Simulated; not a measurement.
Reactions of CH6ClNSSi (`CN[SiH](S)Cl`).

Program: an electronic-structure code. Geometries: PBE0-D4/def2-TZVP. ΔE: electronic, gas phase. CCSD(T)/CBS is the MP2 limit (def2-TZVPP, def2-QZVPP) plus CCSD(T) − MP2 in def2-TZVPP, frozen cores. This one scheme is used for every species. DFT in def2-TZVPP. B3LYP here is the variant with VWN-RPA as its local correlation; programs differ in this. Elements past krypton have def2 core potentials. For Sn outer-core shells are correlated without core-valence functions, which leaves a few kJ/mol of doubt a bond. Each species was taken in one conformer, which may not be the lowest.

| reaction | CCSD(T)/CBS(def2) (eV) |
| --- | --- |
| `CN[SiH](S)Cl` + H₂ → `S[SiH2]Cl` + CH₃NH₂ | 0.57 |
| `CN[SiH](S)Cl` + `NCS[SiH3]` → `CNCS[SiH3]` + `N[SiH](S)Cl` | -0.23 |
| `CN[SiH](S)Cl` + NH₃ → `N[SiH](S)Cl` + CH₃NH₂ | 0.07 |
| `CN[SiH](S)Cl` + `C[O][SnH2][OH]` → `CN[SiH](Cl)OC` + `[OH][SnH2][SH]` | ? |
| `CN[SiH](S)Cl` + `[OH][SnH2][OH]` → `C[O][SnH2][OH]` + `N[SiH](S)Cl` | 0.29 |

Q: Fill in the missing values. (Best estimate.)

A: The calculation gave: `CN[SiH](S)Cl` + `C[O][SnH2][OH]` → `CN[SiH](Cl)OC` + `[OH][SnH2][SH]`: -0.95 eV.

Largest T1 diagnostic: 0.014, for `[OH][SnH2][OH]`.

Wall times of runs on species here: PBE0-D4/def2-TZVP vibrational analysis (8 runs), 0.15 s to 2 min each. They ran on 2 to 4 threads of various AMD EPYC, Arm Neoverse and Intel Xeon processors (where recorded). Some shared hosts; development build.
